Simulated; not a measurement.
The numbers below are computed, except where a source is named.
Problem. Rn XLIII, 44 electrons, occupied as [Kr] 4d8. Code: a radial shooting solver on a logarithmic mesh with Libxc functionals. Model: scalar-relativistic Kohn-Sham, BLYP, spin-polarised, spherical densities, finite nucleus; open shells are filled with parallel spins first (spin-orbit coupling, left out, can overturn this in heavy ions); Fermi nuclear charge, rms radius 5.6915 fm. Some entries of the table are withheld. Estimate them.

| orbital | occ. | eigenvalue (Ry) | r(max) (bohr) | <1/r> (bohr^-1) |
|---|---|---|---|---|
| 1s up | 1 | -7382.183 | 0.009128 | 109.2 |
| 1s down | 1 | -7382.179 | 0.009128 | 109.2 |
| 2s up | 1 | -1457.793 | 0.05343 | 25.70 |
| 2s down | 1 | -1457.604 | 0.05343 | 25.70 |
| 2p up | 3 | -1257.704 | 0.04490 | 22.18 |
| 2p down | 3 | -1257.545 | 0.04490 | 22.18 |
| 3s up | 1 | -459.9693 | 0.1504 | 9.588 |
| 3s down | 1 | -459.8770 | 0.1504 | 9.589 |
| 3p up | 3 | -403.1574 | 0.1513 | 8.584 |
| 3p down | 3 | -403.0552 | 0.1513 | 8.585 |
| 3d up | 5 | -349.4700 | 0.1233 | 8.015 |
| 3d down | 5 | -349.3141 | 0.1233 | 8.015 |
| 4s up | 1 | (1) | (2) | 4.493 |
| 4s down | 1 | (3) | (4) | 4.492 |
| 4p up | 3 | -179.2073 | 0.3391 | (5) |
| 4p down | 3 | -178.7908 | 0.3391 | (6) |
| 4d up | 5 | -158.1308 | 0.3349 | 3.810 |
| 4d down | 3 | -157.7128 | 0.3349 | 3.809 |

Solution. 
(1) 4s up eigenvalue (Ry): -199.6125
(2) 4s up r(max) (bohr): 0.3245
(3) 4s down eigenvalue (Ry): -199.1883
(4) 4s down r(max) (bohr): 0.3245
(5) 4p up <1/r> (bohr^-1): 4.096
(6) 4p down <1/r> (bohr^-1): 4.095

The calculation behind this took 0.18 s of wall time on one thread (processor not recorded).
